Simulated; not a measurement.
`O[SiH2][BH][ZnH]` + `OC(F)F` → `FC(F)[O][ZnH]` + `B[SiH2]O`  (cleavage of the Zn–B bond)

Calculated with an electronic-structure code (gas phase, PBE0-D4/def2-TZVP geometries, no zero-point term in ΔE). CCSD(T)/CBS is the MP2 limit (def2-TZVPP, def2-QZVPP) plus CCSD(T) − MP2 in def2-TZVPP, frozen cores. Functionals use def2-TZVPP. Scalar relativity is left out up to krypton. Each species was taken in one conformer, which may not be the lowest.

```csv
level,ΔE (eV)
PBE-D4,-0.70
r2SCAN-D4,-0.84
```

Problem. What does CCSD(T)/CBS give? (Estimate.)

Solution. Computed: -0.84 eV. The listed levels differ from it by 0.14, 0.00 eV.

Largest T1 diagnostic among the species: 0.015.

In def2-TZVPP, CCSD(T) changes the Hartree–Fock value by +0.15 eV (the triples alone add +0.02 eV) and MP2 by +0.11 eV.

Wall times of runs on species here: PBE0-D4/def2-TZVP vibrational analysis (3 runs), 39 s to 2.5 min each. They ran on 2 to 4 threads of Arm Neoverse N1 or Arm Neoverse V2 (where recorded). Some shared hosts; development build.
